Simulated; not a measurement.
Values are calculated unless marked as measured or tabulated.
U86+, 6 electrons, occupied as [He] 2s2 2p2 (the NIST ground configuration). Level of theory: Dirac Kohn-Sham, relativistic LDA (MacDonald-Vosko exchange, VWN5 correlation), spin-unpolarised, spherical densities, finite nucleus; open shells fill j = l - 1/2 first; Fermi nuclear charge, rms radius 5.8571 fm (a radial shooting solver on a logarithmic mesh with Libxc functionals).

Unscreened Slater integrals over Kohn-Sham orbitals (hartree). Large and small components are both included. Empty in this configuration: 2p3/2.

\begin{tabular}{lr}
integral & value \\ \hline
F0(2p1/2,2p1/2) & 20.655 \\
F0(2p1/2,2s1/2) & 18.024 \\
G1(2p1/2,2s1/2) & 8.8007 \\
F0(2p1/2,1s1/2) & 28.997 \\
G1(2p1/2,1s1/2) & 4.6654 \\
F0(2p1/2,2p3/2) & 18.412 \\
G2(2p1/2,2p3/2) & 7.5918 \\
F0(2s1/2,2s1/2) & 16.487 \\
F0(2s1/2,1s1/2) & 24.256 \\
G0(2s1/2,1s1/2) & 3.2764 \\
F0(2s1/2,2p3/2) & 16.521 \\
G1(2s1/2,2p3/2) & 9.3091 \\
F0(1s1/2,1s1/2) & 70.088 \\
F0(1s1/2,2p3/2) & 22.959 \\
G1(1s1/2,2p3/2) & 3.7955 \\
F0(2p3/2,2p3/2) & 16.875 \\
F2(2p3/2,2p3/2) & 8.0450 \\
\end{tabular}

Run time: the calculation behind this took 0.03 s of wall time on one thread (processor not recorded).
